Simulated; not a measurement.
Correlation energies from several functionals, in hartree. Species: N3+ [He] 2s2; Rb36+ 1s1. All-electron calculation, non-relativistic Kohn-Sham, PBE, spin-polarised, spherical densities, point nucleus. Program: a radial shooting solver on a logarithmic mesh with Libxc functionals. Every spin shell is full or empty, so the densities are truly spherical. Functionals are evaluated on that one density, not self-consistently.

functional        N3+       Rb36+
PW92         -0.29214   -0.068637
VWN5         -0.29344   -0.068551
PZ           -0.29173   -0.069505
Wigner       -0.20357           0
PBE         -0.098790  -0.0060263
PBEsol       -0.12193  -0.0086316
LYP          -0.11995           0
P86          -0.11443   -0.048057
OP (B88)     -0.12857           0
TPSS         -0.10062           0
SCAN        -0.099984           0
r2SCAN       -0.10031           0
Tao-Mo      -0.077272           0

Of two timed runs behind this, the shorter took 0.06 s of wall time and the longer 0.09 s, on one thread (processor not recorded).
